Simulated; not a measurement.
Reaction (cleavage of the Si–Zn bond): `C[SiH2][Zn][NH2]` + HCl → `C[SiH2]Cl` + `[NH2][ZnH]`

Program: an electronic-structure code. Geometries: PBE0-D4/def2-TZVP. ΔE: electronic, gas phase. CBS: MP2 limit from def2 TZ/QZ plus the TZ coupled-cluster correction, frozen cores. This one scheme is used for every species. DFT in def2-TZVPP. B3LYP here is the variant with VWN-RPA as its local correlation; programs differ in this. Scalar relativity is left out up to krypton. One conformer a species, not always the lowest.

Q: Is it downhill or uphill in electronic energy at CCSD(T)/CBS, and by how much? (An estimate is asked.)

A: Computed: Downhill: ΔE = -79.2 kJ/mol.

Q: What do these levels give: B3LYP-D4, r2SCANh-D4, r2SCAN0-D4, CAM-B3LYP-D4, B2PLYP, PBE-QIDH, BHLYP, HF/def2-SVP, MP2/def2-SVP, MP2/def2-TZVPP, SCS-MP2/def2-QZVPP, CCSD/CBS(def2)? (An estimate is asked.)

A: The calculation gave: B3LYP-D4 -80.2, r2SCANh-D4 -82.4, r2SCAN0-D4 -83.4, CAM-B3LYP-D4 -84.9, B2PLYP -83.2, PBE-QIDH -82.6, BHLYP -87.9, HF/def2-SVP -87.9, MP2/def2-SVP -74.8, MP2/def2-TZVPP -86.7, SCS-MP2/def2-QZVPP -88.0, CCSD/CBS(def2) -81.2 kJ/mol.

Q: What do rigid-rotor, harmonic-oscillator terms from PBE0-D4/def2-TZVP frequencies (298.15 K, 1 bar) make of the CCSD(T)/CBS value? (An estimate is asked.)

A: The calculation gave: ΔZPE = +2.9 kJ/mol, ΔH = -81.3 kJ/mol, ΔS = -8 J/(mol·K), ΔG = -79.1 kJ/mol. Modes under 50 cm⁻¹ make the entropy rough.

Largest T1 diagnostic among the species: 0.016.

Leaving LDA and LC-ωPBE aside and taking each functional with its dispersion term where it has one, the values, not all of them listed here, spread over 19.5 kJ/mol, from B97M-V to PBE-D4. From PBE to PBE0 (25 % exact exchange), in def2-TZVPP and without D4, ΔE moves by −5.9 kJ/mol.

Wall times of runs on species here (2 to 11 atoms): CCSD(T)/def2-SVP single point (2 runs), 0.1 to 1.2 s each on 2 threads; CAM-B3LYP-D4/def2-TZVPP single point (4 runs), 0.25 to 10 s each on 2 to 4 threads; B97M-V/def2-TZVPP single point (4 runs), 0.7 to 15 s each on 2 to 4 threads; PBE0-D4/def2-TZVP vibrational analysis (4 runs), 1.5 s to 4.9 min each on 2 to 4 threads. The processor was Intel Xeon at 2.5 GHz (where recorded). Some hosts were shared, so the times are rough. The program was a development build.
